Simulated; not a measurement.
Reactions of C₂H₆AlBr, SMILES `C[CH2][AlH][Br]`.

Program: an electronic-structure code. Geometries: PBE0-D4/def2-TZVP. ΔE: electronic, gas phase. CCSD(T)/CBS is the MP2 limit (def2-TZVPP, def2-QZVPP) plus CCSD(T) − MP2 in def2-TZVPP, frozen cores. This one scheme is used for every species. DFT in def2-TZVPP. def2 core potentials past Kr. For Br, Ge, I outer-core shells are correlated without core-valence functions, which leaves a few kJ/mol of doubt a bond. Scalar relativity is left out up to krypton. One conformer a species, not always the lowest.

```tsv
reaction	CCSD(T)/CBS(def2) (kJ/mol)
`C[CH2][AlH][Br]` + `N[Si]S` → `[NH2][AlH][Br]` + `CC[Si]S`	12
`C[CH2][AlH][Br]` + H–F → `[F][AlH][Br]` + ethane	-192
`C[CH2][AlH][Br]` + `C[O][GeH]([OH])[O]C` → `CC[O][GeH]([O]C)[O]C` + `[AlH2][Br]`	?
`C[CH2][AlH][Br]` + HI → `C[CH2][AlH][I]` + HBr	8
```

(1) Fill in the missing values. (An estimate is asked.)

Largest T1 diagnostic: 0.014, for `N[Si]S`.

Results:

(1) The calculation gave: `C[CH2][AlH][Br]` + `C[O][GeH]([OH])[O]C` → `CC[O][GeH]([O]C)[O]C` + `[AlH2][Br]`: +79.0 kJ/mol.

Wall-clock times of runs on species here: PBE0-D4/def2-TZVP vibrational analysis (10 runs), 1.2 s to 6.8 min each. They ran on 2 to 4 threads of AMD EPYC 7R13 or Arm Neoverse V2 (where recorded). Some shared hosts; development build.
